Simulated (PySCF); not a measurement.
## Structure revision by computed shifts

A compound C₅H₁₁NO₂Si gives the data below (simulated from a calculation) and was assigned the structure `C=C(OC)[SiH2]/N=C\CO`.

$^{13}$C{$^{1}$H} NMR (computed): δ 177.7 (C), 170.4 (C), 95.0 (CH), 56.7 (CH3), 46.0 (CH2).

$^{1}$H NMR (500 MHz, computed): δ 6.11 (br, 1H), 4.62 (br, 1H), 4.45 (q, 1H), 4.06 (d, 3H), 4.03 (s, 3H), 3.18 (s, 2H).

- shielding tensors at PBE0/pcSseg-1 (GIAO)
- GFN2-xTB geometry
- code: PySCF 2.14.0 with density-fitted response routines
- in vacuum, one conformer, rapidly exchanging positions averaged, relativity neglected

Referencing at the same level of theory: $^{1}$H (31.72 ppm), $^{13}$C (186.93 ppm) against TMS.

Problem. Compare with the shifts computed for the proposed structure, pairing carbons in order of shift.

Solution. Numbering as in the mapped SMILES `[CH2:1]=[C:2]([O:3][CH3:4])[SiH2:5]/[N:6]=[CH:7]\[CH2:8][OH:9]`. Hydrogens are named by the atom that carries them.

```
atom  computed for proposal  given list  difference
  C7                  185.9       177.7        +8.2
  C2                  179.6       170.4        +9.2
  C1                   94.0        95.0        -1.0
  C8                   75.4        56.7       +18.7
  C4                   56.2        46.0       +10.2
```

The rms difference is 11.0 ppm and the largest +18.7 ppm at C8 (sp3 CH2 bonded to O). The carbon types in order of shift don't match either: CH, C, CH2, CH2, CH3 for the proposal against C, C, CH, CH3, CH2 in the data. The proposal doesn't fit.

Problem. Which isomer fits?

Solution. SMILES C(C/C(OC)=C/[SiH3])(N)=O.

- Carbon types of the structure: 2 × C, 1 × CH, 1 × CH2, 1 × CH3, leaving 5 H on heteroatoms.
- δC 177.7: alkene carbon bearing oxygen; an sp2 carbon further deshielded by the attached heteroatom.
- δC 170.4: amide carbonyl carbon; lone-pair donation from the attached heteroatom keeps it upfield of a ketone carbonyl.
- δC 95.0: β carbon of an enol-ether or enamine type C=C; the O or N lone pair pushes π density onto this β carbon and shields it.
- δH 6.11, 4.62: hydrogen on an amide-type nitrogen; labile proton, position sensitive to the medium.

Other isomers checked: C/C(=N/[SiH3])[C@@H](C)OC=O (rms 19.1 ppm).

This is the structure that produced the data.

OH and NH positions are those of a molecule without intermolecular hydrogen bonds; in solution they move with solvent, concentration and temperature, and exchange usually removes their couplings. The two substituents on the amide-type nitrogen aren't averaged: C–N rotation is slow on the NMR time scale. Shifts are as computed. Against solution values, carbons near 30 ppm lie about +3 ppm off and those near 130 ppm about +5 ppm. Of 1309 compounds with measured shifts, 239 miss one by over three times the rms of a fit or turn the order of signals round; such compounds aren't used in these exercises. Hydrogen bonding in solution deshields acid and N–H amide carbonyl carbons by as much as 10 ppm beyond these values. No couplings were computed; multiplicities are counted from neighbouring protons, with m where these are inequivalent, close in shift, in a saturated or five-membered ring or joined by F or P, and br s for small geminal =CH2 splittings.

Cost: 3 timed runs behind this (PBE0/pcSseg-1 NMR shielding; inputs of 20 atoms) took 33 s to 1.7 min of wall time each, on one thread of Arm Neoverse V2 or Intel Xeon at 2.7 GHz. The hosts were shared with other jobs, which can slow a run.
